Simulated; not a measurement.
`[F][Mg-]1[O]C=CC=[O+]1` + HCl → `[F][Mg][Cl]` + `O=C/C=C\O` at 298.15 K and 1 bar (ligand exchange at a Mg–O bond).

Isolated molecules relaxed with PBE0-D4/def2-TZVP; ΔE leaves out vibrations. CCSD(T)/CBS adds triple-zeta CCSD(T) − MP2 to the extrapolated MP2 energy (def2 sets, frozen cores). This one scheme is used for every species. For Mg outer-core shells are correlated without core-valence functions, which leaves a few kJ/mol of doubt a bond. One conformer a species, not always the lowest.

```json
{"species": "`[F][Mg-]1[O]C=CC=[O+]1`", "CCSD(T)/CBS energy (Eh)": "-566.13969", "H − E (kJ/mol)": "179.5", "S (J/(mol·K))": "349.1"}
{"species": "HCl", "CCSD(T)/CBS energy (Eh)": "-460.38127", "H − E (kJ/mol)": "26.6", "S (J/(mol·K))": "186.8"}
{"species": "`[F][Mg][Cl]`", "CCSD(T)/CBS energy (Eh)": "-759.61026", "H − E (kJ/mol)": "22.0", "S (J/(mol·K))": "265.4"}
{"species": "`O=C/C=C\\O`", "CCSD(T)/CBS energy (Eh)": "-266.88308", "H − E (kJ/mol)": "192.4", "S (J/(mol·K))": "289.0"}
```

H − E and S are ideal-gas, rigid-rotor, harmonic terms from PBE0-D4/def2-TZVP, for one conformer and one mirror image of each species. 1 Eh = 2625.50 kJ/mol, R = 8.31446 J/(mol·K).

**Question.** By hand: ΔE, ΔH, ΔS and ΔG.

**Answer.** ΔE = (-759.61026) + (-266.88308) − (-566.13969) − (-460.38127) = 0.02762 Eh = 72.5 kJ/mol. Δ(H − E) = 22.0 + 192.4 − 179.5 − 26.6 = 8.3, so ΔH = 80.8 kJ/mol. ΔS = 265.4 + 289.0 − 349.1 − 186.8 = 18.5 J/(mol·K). ΔG = 80.8 − 298.15 × (18.5)/1000 = 75.3 kJ/mol.

**Question.** By hand: the equilibrium constant, and the temperature at which ΔG would vanish if ΔH and ΔS stayed fixed.

**Answer.** log₁₀ K = −ΔG/(RT ln 10) = -13.2. ΔG = 0 at ΔH/ΔS = 4368 K, far beyond where these terms or the molecules hold.

ΔH outweighs TΔS. A doubt of 5 kJ/mol in ΔE shifts log₁₀ K by 0.9 here. Other conformers and mirror images would add mixing entropy, several J/(mol·K) or more a flexible species. These are equilibria of isolated gas molecules and say nothing of rates. Largest T1 diagnostic: 0.018 (customary marks: 0.02 for closed shells, 0.045 for open ones).

Wall-clock times of runs on species here (2 to 10 atoms): PBE0-D4/def2-TZVP relaxation (4 runs), 0.65 to 33 s each; PBE0-D4/def2-TZVP vibrational analysis (4 runs), 1.5 s to 3.1 min each. They ran on 2 to 4 threads of Arm Neoverse V1 or Arm Neoverse V2 (where recorded). Some hosts were shared with other jobs. The program was a development build.
